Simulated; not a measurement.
All-electron atom: No I in [Xe] 4f14 5d10 5f14 6s1.5 6p6 7s2 7p0.5 (fractional occupations, a model configuration). Calculated with a radial shooting solver on a logarithmic mesh with Libxc functionals: Dirac Kohn-Sham, PBE, spin-unpolarised, spherical densities, finite nucleus; open shells fill j = l - 1/2 first; Fermi nuclear charge, rms radius 5.9 fm (estimated from 0.836 A^(1/3) + 0.57 fm).

Radial electron density D(r) = 4 pi r^2 rho(r):

r (bohr)   D(r) (e/bohr)
0.0008086          31.98
0.001122           46.91
0.001571           67.44
0.00218            92.61
0.003051           121.7
0.004236           148.6
0.00588            166.4
0.008228           167.8
0.01142            154.8
0.01586            145.8
0.02219            163.9
0.0308             196.6
0.04276            195.2
0.05983            166.4
0.08306            186.0
0.1162             193.3
0.1613             137.6
0.224              148.2
0.3134             121.2
0.4351             60.01
0.604              54.73
0.8452             37.07
1.173              19.60
1.629              8.668
2.279              2.736
3.164              1.117
4.427             0.5252
6.146             0.1504
8.532            0.02387
11.94           0.001878

D(r) has 5 maxima, at r = 0.00712, 0.0361, 0.102, 0.247, 0.558 bohr, and minima at 0.0155, 0.0633, 0.178, 0.511 bohr, inside which lie 2.13, 10.74, 30.25, 64.03 electrons.

Time and hardware: the calculation behind this took 0.32 s on one thread (processor not recorded).
